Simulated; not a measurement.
`[CH3][GeH2][CH2]N` → `[CH2]N`• + `[CH3][GeH2]`•  (homolysis of the C–Ge bond)

Program: an electronic-structure code. Geometries: PBE0-D4/def2-TZVP. ΔE: electronic, gas phase. CCSD(T)/CBS is the MP2 limit (def2-TZVPP, def2-QZVPP) plus CCSD(T) − MP2 in def2-TZVPP, frozen cores. Functionals use def2-TZVPP. B3LYP here is the variant with VWN-RPA as its local correlation; programs differ in this. No spin–orbit coupling; open shells (•) take unrestricted orbitals. For Ge outer-core shells are correlated without core-valence functions, which leaves a few kJ/mol of doubt a bond. Scalar relativity is left out up to krypton. Each species was taken in one conformer, which may not be the lowest.

`[CH3][GeH2][CH2]N`:

```xyz
13

C    -0.718   -2.037    0.147
Ge    0.115   -0.485   -0.704
C     0.320    0.984    0.588
N     0.767    2.194   -0.084
H    -1.700   -1.774    0.543
H    -0.097   -2.397    0.968
H    -0.841   -2.848   -0.572
H    -0.778    0.019   -1.862
H     1.489   -0.867   -1.287
H    -0.619    1.086    1.155
H     1.087    0.673    1.304
H     0.087    2.500   -0.769
H     0.890    2.955    0.573
```

`[CH2]N`•:

Z-matrix (Å, degrees):
```
C
N 1 1.386
H 1 1.082 2 116.9
H 1 1.082 2 116.8 3 -149.1
H 2 1.008 1 115.5 3 -39.3
H 2 1.008 1 115.5 3 -171.7
```

`[CH3][GeH2]`•:

Cartesian coordinates in Å:
```
C 0.006 -0.144 -0.851
Ge -0.323 -0.149 1.081
H -0.912 0.086 -1.390
H 0.372 -1.119 -1.174
H 0.756 0.612 -1.095
H -0.859 1.219 1.562
H 0.960 -0.505 1.867
```

Q: What is ΔE at CCSD(T)/CBS? (An estimate is asked.)

A: Computed: +3.16 eV.

Q: What do these levels give: PBE0-D4, B3LYP-D4, ωB97X-V, r2SCAN, MP2/def2-QZVPP, MP2/CBS(def2)? (Estimate.)

A: the program gave: PBE0-D4 2.91, B3LYP-D4 2.81, ωB97X-V 3.07, r2SCAN 2.74, MP2/def2-QZVPP 3.26, MP2/CBS(def2) 3.30 eV.

Largest T1 diagnostic among the species: 0.016.

In def2-TZVPP, CCSD(T) changes the Hartree–Fock value by +1.08 eV (the triples alone add +0.08 eV) and MP2 changes it by +1.23 eV; breaking electron pairs costs correlation energy, which Hartree–Fock lacks. From PBE to PBE0 (25 % exact exchange), in def2-TZVPP and without D4, ΔE moves by +0.04 eV.

Wall times of runs on species here (6 to 13 atoms): PBE0-D4/def2-TZVPP single point (3 runs), 2.4 to 3.4 s each on 2 to 4 threads; B3LYP-D4/def2-TZVPP single point (3 runs), 2.3 to 5.5 s each on 2 to 4 threads; wB97X-V/def2-TZVPP single point (3 runs), 7.5 to 9 s each on 2 to 4 threads; MP2/def2-QZVPP single point (3 runs), 9.5 to 32 s each on 2 to 4 threads; PBE0-D4/def2-TZVP vibrational analysis (2 runs), 26 to 59 s each on 2 threads; CCSD(T)/def2-TZVPP single point (3 runs), 11 s to 5 min each on 2 to 4 threads. The processor was Arm Neoverse V1 (where recorded). Some hosts were shared with other jobs. The program was a development build.
